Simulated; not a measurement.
Reactions of CCl3F3Sn, SMILES `F[C](F)(F)[Sn]([Cl])([Cl])[Cl]`.

Calculated with an electronic-structure code (gas phase, PBE0-D4/def2-TZVP geometries, no zero-point term in ΔE). CBS: MP2 limit from def2 TZ/QZ plus the TZ coupled-cluster correction, frozen cores. This one scheme is used for every species. Elements past krypton have def2 core potentials. For Ge, I, Sn outer-core shells are correlated without core-valence functions, which leaves a few kJ/mol of doubt a bond. Scalar relativity is left out up to krypton.

Order these by ΔE at CCSD(T)/CBS, lowest first. (An estimate is asked.)
A. `F[C](F)(F)[Sn]([Cl])([Cl])[Cl]` + `[F][GeH3]` → `[F][GeH2][C](F)(F)F` + `[Cl][SnH]([Cl])[Cl]`
B. `F[C](F)(F)[Sn]([Cl])([Cl])[Cl]` + CH₄ → `[CH3][Sn]([Cl])([Cl])[Cl]` + trifluoromethane
C. `F[C](F)(F)[Sn]([Cl])([Cl])[Cl]` + CH₃NH₂ → `CNC(F)(F)F` + `[Cl][SnH]([Cl])[Cl]`
D. `F[C](F)(F)[Sn]([Cl])([Cl])[Cl]` + HI → `[Cl][Sn]([Cl])([Cl])[I]` + trifluoromethane

D (-40.6 kcal/mol), B (-15.4 kcal/mol), C (-12.0 kcal/mol), A (-3.4 kcal/mol).

Largest T1 diagnostic: 0.013, for `[F][GeH2][C](F)(F)F`.

Wall times of runs on species here: PBE0-D4/def2-TZVP vibrational analysis (11 runs), 1.7 s to 2.9 min each. They ran on 2 to 4 threads of various AMD EPYC, Arm Neoverse and Intel Xeon processors (where recorded), plus one NVIDIA H100 GPU for one of the runs. Some shared hosts and GPUs; development build.
